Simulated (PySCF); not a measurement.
**Nuclear repulsion and electron count by hand**

System: sulfur trioxide (O₃S), singlet, at a GFN2-xTB geometry. Level: PySCF with HF/def2-SVP. Sums are taken with unrounded values, so a last digit can differ.

Coordinates (Å):

```
atom         x         y         z
----  --------  --------  --------
O1    -0.69179  -1.23679  -0.04601
S2     0.00000   0.00000   0.00000
O3    -0.72514   1.21840  -0.00209
O4     1.41693   0.01839   0.04810
```

**Question.** Work out the nuclear repulsion energy and the numbers of alpha and beta electrons.

**Answer.** In atomic units each pair adds Z_i Z_j / r_ij, with r in bohr (1 bohr = 0.529177 Å).
| pair | r (Å) | r (bohr) | Z_i Z_j | term (Eh) |
|---|---|---|---|---|
| O1-S2 | 1.4179 | 2.6794 | 128 | 47.7724 |
| O1-O3 | 2.4558 | 4.6408 | 64 | 13.7907 |
| O1-O4 | 2.4558 | 4.6408 | 64 | 13.7907 |
| S2-O3 | 1.4179 | 2.6794 | 128 | 47.7724 |
| S2-O4 | 1.4179 | 2.6794 | 128 | 47.7724 |
| O3-O4 | 2.4558 | 4.6408 | 64 | 13.7907 |
The sum is 184.6892 Eh; PySCF gives 184.6892 Eh. The atomic numbers add up to 40, so at charge +0 there are 40 electrons; multiplicity 1 means 0 unpaired, so 20 alpha and 20 beta.
